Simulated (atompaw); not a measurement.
osmium (Os) PAW (atompaw): all-electron and pseudo phase curves

- Element: Os
- Generator: atompaw 4.2.0.5
- Type: PAW
- Functional: PBE
- Relativity: scalar-relativistic
- Frozen core: [Xe] 4f14
- Valence charge: 8
- Reference configuration: 5d6 6s1 6p1
- Partial waves: 6s (bound): rc 2.85 bohr; 6s channel at 2.35 Ry: rc 2.85 bohr; 6p (bound): rc 2.85 bohr; 6p channel at 1.15 Ry: rc 2.85 bohr; 5d (bound): rc 2.85 bohr; 5d channel at 1.25 Ry: rc 2.85 bohr; 5f channel at 0.05 Ry: rc 2.85 bohr
- Local potential: bessel scheme, radius 2.65 bohr
- Core correction: smooth core density matched at 1.85 bohr
- Augmentation charge: besselshape compensation charge, radius 2.75 bohr; PAW radius 2.85 bohr; waves and projectors: custom rrkj gramschmidtortho

The phase is arctan(r·u′/u) with u = r·R(r), unwrapped; energies in Ry, scanned from -3 to 5 Ry. A pole is an energy at which the radial function vanishes at the test radius. The pseudo phase is shifted by a multiple of π to meet the all-electron one at the reference energy, and phase errors are pseudo minus all-electron; the curves can meet again beyond the range given. Levels narrower than the energy grid can be missing from the lists of poles.

```tsv
channel	radius (bohr)	reference energy (Ry)	poles, all-electron	poles, pseudo	unbroken range about the reference energy with phases within 0.05 rad	phase error 1 Ry above the reference energy (rad)
s	2.87	-0.54	0.93	0.93	below 3.9	-0.000
p	2.87	-0.16	2.35	2.33	below 3.6	-0.000
d	2.87	-0.58	-0.30, 4.82	-0.29	below 2.1	+0.002
f	2.87	0.05	2.99	3.26	below 1.3	+0.013
```

Phases in the d channel:

```csv
E (Ry),all-electron,pseudo
-3.00,1.361,1.365
-2.52,1.338,1.343
-2.04,1.304,1.308
-1.56,1.241,1.246
-1.08,1.056,1.063
-0.60,-1.036,-1.036
-0.12,-1.663,-1.661
0.36,-1.802,-1.800
0.84,-1.933,-1.932
1.32,-2.169,-2.169
1.80,-2.844,-2.824
2.28,-3.939,-3.886
2.76,-4.361,-4.319
3.24,-4.522,-4.484
3.72,-4.606,-4.569
4.20,-4.661,-4.621
4.68,-4.702,-4.657
```

Cost: the atompaw run behind this took 35 s (wall time) on one thread (processor not recorded).
